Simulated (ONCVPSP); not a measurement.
## Building the ONCV potential for caesium (LDA (Perdew-Wang 92), scalar-relativistic).

ONCVPSP 4.0.1 input, shortened (lines: element, Z, core and valence counts, functional; n l f; lmax; l rc ep ncon nbas qcut; lloc lpopt rc5 dvloc0; l nproj debl; icmod fcfact rcfact), LDA (Perdew-Wang 92), scalar-relativistic:

```
  Cs 55.00    9    3  -001012      upf
    1    0    2.00
    2    0    2.00
    2    1    6.00
    3    0    2.00
    3    1    6.00
    3    2   10.00
    4    0    2.00
    4    1    6.00
    4    2   10.00
    5    0    2.00
    5    1    6.00
    6    0    0.50
    3
    0    3.30    0.00    4    9    3.80
    1    3.30    0.00    4    7    3.30
    2    2.65    0.32    4    9    3.00
    3    2.70    0.25    4    7    4.20
    4    1    1.70    0.00
    0    2    1.20
    1    1    3.20
    2    3    1.80
    3    2    3.20
    1    0.30    0.00
```

In the d channel the program set the typed energies aside and used 0.050, 1.850, 3.650 Ha.

All-electron outer shells of the reference configuration (LDA (PZ), scalar-relativistic, ld1.x):

```json
{"shell": "5s", "level (eV)": "-29.38", "outermost node (bohr)": "0.82", "outermost maximum (bohr)": "1.54"}
{"shell": "5p", "level (eV)": "-16.07", "outermost node (bohr)": "0.89", "outermost maximum (bohr)": "1.76"}
{"shell": "6s", "level (eV)": "-4.01", "outermost node (bohr)": "2.09", "outermost maximum (bohr)": "4.39"}
```

Results:

```json
{
  "Cutoffs needed": "3.9 Ha and 5.0 Ha (the cutoffs (Ha) at which the residual kinetic energy of the hardest occupied pseudo-wave falls to 1 and 0.1 mHa per electron) The cutoffs count occupied waves only; projector 2 of the f channel, the hardest unoccupied one, needs 39 Ha at the loose tolerance.",
  "Ghost test": "no bound ghost flagged; GHOST(+) flagged for s at 36.9 eV",
  "Largest excitation error": "+20 meV (all-electron minus pseudo) for 5s2 5p6 6s0 6p1, out of 4 test configurations",
  "rms error of d²Exc/dni dnj": "5.38 mHa without and 1.16 mHa with the model core"
}
```

Generation and tests took about 4.8 s on one core of a shared server CPU.
